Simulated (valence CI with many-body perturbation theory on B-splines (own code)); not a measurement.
Values are calculated unless marked as measured or tabulated.
## Hyperfine factors and g values of Lr⁷¹⁺

Level of theory: valence CI with perturbative core correlation (CI+MBPT): four valence electrons over a frozen Dirac-Fock core [Ar] 3d10, radial functions for each j: 11 s, 11 p, 9 d, 7 f, 5 g, 2 h, 1 i, with the one-electron correlation potential Σ1 (screened to all orders), the two-electron term Σ2, the three-electron term Σ3, Breit, model QED; selected single and double excitations, second order for the rest (own B-spline code, finite nucleus).

No measured spectrum was set against this ion. As an estimate, large intervals hold to a few tenths of a per cent, small ones and those within an open d or f shell to about a per cent.

A/g_I is the dipole constant over the nuclear g factor μ/I (μ in nuclear magnetons, uniformly magnetised nucleus), B/Q the quadrupole constant per barn. Both hold the static response of the core; the bare values leave it out. Large factors of s and p1/2 electrons are usually good to 5 to 10 %; those of open d and f shells near neutrality can be off by tens of per cent, and small factors of p3/2, d and f electrons come from cancelling terms and can be off by a factor of two or in sign, in half-filled shells by more. B is blank for J = 1/2, where it vanishes, and for nearly pure S terms. Energies count from the lowest level. Levels with J = 0 are left out.

Levels are named by their leading jj configuration (3d3/2^4 stands for four electrons in 3d with j = 3/2), which in mixed levels can hold well under half, so a name can repeat and another be missing. Letters in brackets count levels of one name in rising energy.

| Level | E (eV) | g | A/g_I (MHz) | A/g_I bare | B/Q (MHz/b) | B/Q bare |
| --- | --- | --- | --- | --- | --- | --- |
| (4s^2 4p1/2 4p3/2) J=1 | 578.0 | 1.490 | -828000 | -812000 | 250000 | 244000 |
| (4s^2 4p1/2 4p3/2) J=2 | 584.4 | 1.157 | 1260000 | 1230000 | 478000 | 468000 |
| (4s 4p1/2^2 4p3/2) J=2 | 760.3 | 1.504 | 2980000 | 2900000 | 483000 | 472000 |
| (4s 4p1/2^2 4p3/2) J=1 | 782.7 | 1.115 | -2470000 | -2410000 | 269000 | 263000 |
| (4s^2 4p1/2 4d3/2) J=2 | 837.4 | 0.752 | 1190000 | 1160000 | 104000 | 103000 |
| (4s^2 4p1/2 4d3/2) J=1 | 868.9 | 0.842 | -1040000 | -1020000 | 52700 | 52200 |
| (4s^2 4p1/2 4d5/2) J=2 | 966.0 | 1.281 | -653000 | -635000 | 69200 | 68000 |
| (4s^2 4p1/2 4d5/2) J=3 | 968.1 | 1.102 | 769000 | 752000 | 75600 | 74400 |
| (4s 4p1/2^2 4d3/2) J=1 | 1021.8 | 0.467 | -2690000 | -2620000 | 46400 | 46000 |
| (4s 4p1/2^2 4d3/2) J=2 | 1028.5 | 1.108 | 2890000 | 2820000 | 90300 | 89600 |
| (4s 4p1/2^2 4d5/2) J=3 | 1146.2 | 1.331 | 1890000 | 1850000 | 75700 | 74300 |
| (4s 4p1/2^2 4d5/2) J=2 | 1159.1 | 1.040 | -1790000 | -1750000 | 60300 | 59300 |
| (4s^2 4p3/2^2) J=2 | 1167.6 | 1.315 | 201000 | 194000 | 20200 | 19800 |
| (4s^2 4p1/2 4f5/2) J=3 | 1241.4 | 0.814 | 750000 | 735000 | 28000 | 25000 |
| (4s^2 4p1/2 4f5/2) J=2 | 1252.3 | 0.878 | -705000 | -685000 | 15600 | 13500 |
| (4s^2 4p1/2 4f7/2) J=3 | 1283.5 | 1.194 | -505000 | -491000 | 18200 | 14100 |
| (4s^2 4p1/2 4f7/2) J=4 | 1284.0 | 1.074 | 562000 | 550000 | 16400 | 11900 |
| (4s 4p1/2 4p3/2^2) J=2 [a] | 1329.7 | 1.550 | 1760000 | 1710000 | 64400 | 63000 |
| (4s 4p1/2 4p3/2^2) J=3 | 1344.7 | 1.317 | 2730000 | 2660000 | 7430 | 7390 |
| (4s 4p1/2 4p3/2^2) J=1 [a] | 1366.7 | 1.302 | 2780000 | 2700000 | -341000 | -334000 |
| (4s 4p1/2 4p3/2^2) J=2 [b] | 1367.7 | 1.083 | 23800 | 21200 | -33500 | -32900 |
| (4s 4p1/2 4p3/2^2) J=1 [b] | 1370.6 | 1.331 | 1410000 | 1370000 | 280000 | 273000 |
| (4s 4p1/2^2 4f5/2) J=2 | 1427.0 | 0.648 | -1840000 | -1790000 | 8170 | 6130 |
| (4s 4p1/2^2 4f5/2) J=3 | 1429.6 | 1.053 | 1870000 | 1830000 | 13500 | 11000 |
| (4s^2 4p3/2 4d3/2) J=2 | 1442.0 | 1.048 | 87000 | 85000 | -13000 | -12700 |
| (4s^2 4p3/2 4d3/2) J=3 | 1443.9 | 1.070 | 188000 | 184000 | 572000 | 561000 |
| (4s^2 4p3/2 4d3/2) J=1 | 1445.1 | 1.087 | 209000 | 204000 | -236000 | -231000 |
| (4s 4p1/2^2 4f7/2) J=4 | 1465.4 | 1.247 | 1430000 | 1390000 | 4760 | 383 |
| (4s 4p1/2^2 4f7/2) J=3 | 1471.6 | 1.012 | -1370000 | -1330000 | 4380 | 509 |
| (4s^2 4p3/2 4d5/2) J=4 | 1537.6 | 1.239 | 108000 | 106000 | 595000 | 582000 |
| (4s^2 4p3/2 4d5/2) J=2 | 1546.9 | 1.217 | 68000 | 67800 | -327000 | -320000 |
| (4p1/2^2 4p3/2^2) J=2 | 1548.6 | 1.304 | 308000 | 297000 | 24600 | 24100 |
| (4s^2 4p3/2 4d5/2) J=3 | 1564.5 | 1.212 | 118000 | 115000 | -40600 | -39200 |
| (4s^2 4p3/2 4d5/2) J=1 | 1570.3 | 1.071 | -50000 | -43600 | 77400 | 75900 |
| (4s 4p1/2 4p3/2 4d3/2) J=1 [a] | 1584.8 | 1.107 | 1010000 | 983000 | -230000 | -225000 |

The calculation behind this took 3.2 min on one thread of Arm Neoverse V2. The host was shared with other jobs.
